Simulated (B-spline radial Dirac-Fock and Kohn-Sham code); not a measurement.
**Magnetic form factor of the 5d shell of Pa²⁰⁺**

System: the Pa²⁰⁺ ion, [Xe] 4f14 5d3.

Method: configuration-average Dirac-Fock orbitals. Computed with an atomic code on a B-spline grid. ⟨j_K⟩ is the integral of the 5d radial density with the spherical Bessel function j_K(4πsr), s = sin θ/λ.

| s (Å⁻¹) | ⟨j0⟩ | ⟨j2⟩ | ⟨j4⟩ |
| --- | --- | --- | --- |
| 0 | 1.0000 | 0.0000 | 0.0000 |
| 0.05 | 0.9868 | 0.0053 | 0.0000 |
| 0.1 | 0.9479 | 0.0206 | 0.0001 |
| 0.15 | 0.8860 | 0.0446 | 0.0007 |
| 0.2 | 0.8050 | 0.0750 | 0.0022 |
| 0.25 | 0.7099 | 0.1091 | 0.0050 |
| 0.3 | 0.6062 | 0.1438 | 0.0097 |
| 0.35 | 0.4995 | 0.1765 | 0.0165 |
| 0.4 | 0.3952 | 0.2044 | 0.0256 |
| 0.45 | 0.2978 | 0.2258 | 0.0368 |
| 0.5 | 0.2106 | 0.2392 | 0.0498 |
| 0.6 | 0.0757 | 0.2412 | 0.0784 |
| 0.7 | -0.0034 | 0.2139 | 0.1057 |
| 0.8 | -0.0342 | 0.1678 | 0.1256 |
| 0.9 | -0.0318 | 0.1151 | 0.1346 |
| 1 | -0.0119 | 0.0666 | 0.1316 |
| 1.1 | 0.0126 | 0.0287 | 0.1185 |
| 1.2 | 0.0334 | 0.0039 | 0.0985 |
| 1.4 | 0.0519 | -0.0114 | 0.0530 |
| 1.6 | 0.0440 | -0.0006 | 0.0174 |

Radial moments of the shell: ⟨r²⟩ = 0.7228, ⟨r⁴⟩ = 0.7316, ⟨r⁶⟩ = 0.9578 in powers of bohr.
